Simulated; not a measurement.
A nudged elastic band was laid between two geometries of CH5BN2 (9 atoms, charge 0, multiplicity 1).

Method: RKS PBE0-D4/cc-pVDZ.

```
movable images  : 9
climbing image  : yes
spring          : 5.0 eV/Å²
optimiser       : quadratic models (default)
start path      : IDPP
force threshold : 0.05 eV/Å
iteration limit : 43
end points      : relaxed
```

Initial state:

```xyz
9
Properties=species:S:1:pos:R:3
B -0.902 0.960 -0.243
C 0.261 0.211 -0.183
N 1.552 -0.281 -0.092
N -0.952 -0.508 0.400
H -1.705 1.828 -0.381
H 2.208 0.458 0.154
H 1.877 -0.702 -0.962
H -1.329 -1.311 -0.105
H -1.009 -0.655 1.411
```

Final state:

```xyz
9
Properties=species:S:1:pos:R:3
B -0.834 1.197 -0.369
C -0.062 0.066 -0.021
N 1.341 0.103 0.179
N -0.557 -1.247 0.164
H -1.468 2.155 -0.660
H 1.711 1.051 0.192
H 1.827 -0.439 -0.539
H -1.541 -1.334 -0.076
H -0.417 -1.553 1.129
```

(1) What changes between the two ends?

(2) What energy profile does the band end with?

(3) What is the geometry of the highest image?

(4) What are the harmonic wavenumbers there?

Results:

(1) Bonds broken: B1–N4. The dihedral B1–C2–N4–H8 goes from 110 to 6°.

(2) The run converged. The highest image is number 6 of 0 to 10, 54.5 kJ/mol above the first end and 1.0 kJ/mol above the last; the last end lies 53.5 kJ/mol above the first. A vibrational analysis at the climbing image gives one clearly imaginary mode, 150i cm⁻¹: a first-order saddle point. The orbitals stay closed-shell, which can raise the energy where a bond breaks towards radicals; this wasn't checked here.

```csv
image,path coordinate (Å),energy (kJ/mol),B1–N4 (Å),dihedral B1–C2–N4–H8 (°)
0,0.00,0.0,1.60,110
1,0.24,0.3,1.61,111
2,0.49,1.4,1.62,111
3,0.73,5.0,1.65,109
4,0.98,22.6,1.82,97
5,1.22,48.5,2.05,74
6,1.47,54.5,2.26,49
7,1.76,54.4,2.35,35
8,2.05,53.9,2.41,24
9,2.34,53.6,2.47,14
10,2.63,53.5,2.52,6
```

(3) 
```xyz
9
Properties=species:S:1:pos:R:3
B -0.838 1.153 -0.302
C 0.129 0.180 -0.038
N 1.512 0.040 0.112
N -0.616 -1.009 0.308
H -1.771 1.876 -0.418
H 2.014 0.865 -0.209
H 1.850 -0.776 -0.400
H -1.360 -1.259 -0.332
H -0.920 -1.069 1.278
```

(4) 150i, 261, 314, 423, 461, 485, 559, 784, 793, 923, 1116, 1141, 1277, 1579, 1599, 1686, 2837, 3500, 3535, 3629, 3677 cm⁻¹.

Run time: 5.1 min on 1 thread of Intel(R) Xeon(R) Processor @ 2.70GHz (shared host), peak memory 0.16 GiB.
